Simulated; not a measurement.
Reactions of CH$_{3}$BO$_{2}$, SMILES `OB1CO1`.

Computed with an electronic-structure code on PBE0-D4/def2-TZVP structures; ΔE is electronic, products minus reactants. CBS: MP2 limit from def2 TZ/QZ plus the TZ coupled-cluster correction, frozen cores. This one scheme is used for every species. DFT in def2-TZVPP. Elements past krypton have def2 core potentials. For In, Se outer-core shells are correlated without core-valence functions, which leaves a few kJ/mol of doubt a bond. Scalar relativity is left out up to krypton. One conformer a species, not always the lowest.

```tsv
reaction	r2SCAN-D4 (eV)
`OB1CO1` → `B1OCO1`	-0.06
`OB1CO1` + `[InH3]` → `[InH2][B]1CO1` + H₂O	1.13
`OB1CO1` + H₂S → `SB1CO1` + H₂O	0.45
`OB1CO1` + `C[SeH]` → `C[Se]B1CO1` + H₂O	0.50
`OB1CO1` + NH₃ → `NB1CO1` + H₂O	0.13
`OB1CO1` + `[NH2][AlH][CH]=O` → `B1CO1` + `[NH2][Al]([OH])[CH]=O`	-0.24
```

**Question.** Give the CCSD(T)/CBS values in the same order. (Best estimate.)

**Answer.** The calculation gave: -0.13, 0.97, 0.43, 0.42, 0.10, -0.31 eV.

Largest T1 diagnostic: 0.016, for `B1CO1`.

Wall-clock times of runs on species here: PBE0-D4/def2-TZVP vibrational analysis (13 runs), 0.8 s to 3 min each. They ran on 2 threads of various AMD EPYC, Arm Neoverse and Intel Xeon processors (where recorded). Some shared hosts; development build.
